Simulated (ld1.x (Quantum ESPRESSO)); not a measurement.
Transferability test, TM potential for Np (Z = 93)

```
Element                 : Np (Z = 93)
Generator               : ld1.x (Quantum ESPRESSO) 7.5
Type                    : norm-conserving Troullier–Martins (Kleinman–Bylander form)
Functional              : LDA (PZ)
Relativity              : fully relativistic
Frozen core             : [Xe] 4f14 5d10
Valence charge          : 15
Reference configuration : 5f4 6s2 6p6 6d1 7s1.5 7p0 (charge +0.5)
Partial waves           : 6s (bound): rc 2.55 bohr; 6p (bound): rc 1.70 bohr; 6d (bound): rc 3.35 bohr; 5f (bound): rc 1.60 bohr
Local potential         : all-electron potential smoothed inside 2.65 bohr (lloc = -2)
Core correction         : none
```

Open shells are filled in proportion to 2j + 1 (rel_dist='average').

Occupied shells without a wave of their own: 7s. They enter only through the test configuration that unscreens the potential.

Energies are relative to the spin-unpolarised reference configuration 5f4 6s2 6p6 6d1 7s1.5 7p0; without spin polarisation the order of configurations can differ from experiment.

```csv
valence configuration,charge,ΔE all-electron (eV),error AE − PS (meV)
5f4 6s2 6p6 6d1 7s2 7p0,0,-2.870,+283
5f4 6s2 6p6 6d1 7s0 7p0,+2,16.738,-1401
5f4 6s1 6p6 6d1 7s2 7p0,+1,52.153,+415
5f4 6s2 6p6 6d2 7s0 7p0,+1,5.878,-1042
5f4 6s2 6p6 6d1 7s0 7p2,0,3.967,-1049
```

(1) What are ΔE and the potential's error for 5f3 6s2 6p6 6d1 7s2 7p0?

(2) What are ΔE and the potential's error for 5f4 6s2 6p6 6d1 7s1 7p0?

Levels in the configuration 5f3 6s2 6p6 6d1 7s2 7p0:

```
   level  all-electron (eV)  pseudo (eV)
5f j=5/2            -15.843      -15.323
5f j=7/2            -14.778      -14.268
6s j=1/2            -60.608      -60.395
6p j=1/2            -41.700      -41.287
6p j=3/2            -31.412      -31.039
6d j=3/2            -10.520      -10.274
6d j=5/2             -9.747       -9.512
7s j=1/2            -10.889      -11.787
```

An occupied level of the Bessel-basis test differs from the generator's by 0.07 Ry, so cutoffs and ghosts were not judged. The potential misses its own reference levels by up to 0.6 eV.

## Answers

(1) ΔE = 6.676 eV all-electron; the error (AE − PS) is +604 meV.

(2) ΔE = 4.183 eV all-electron; the error (AE − PS) is -363 meV.

The 7s level has no wave, so the channel is fitted at the deeper level alone: the likely source of the large errors.

The run behind this took 2.5 s (wall time) on one thread (processor not recorded).
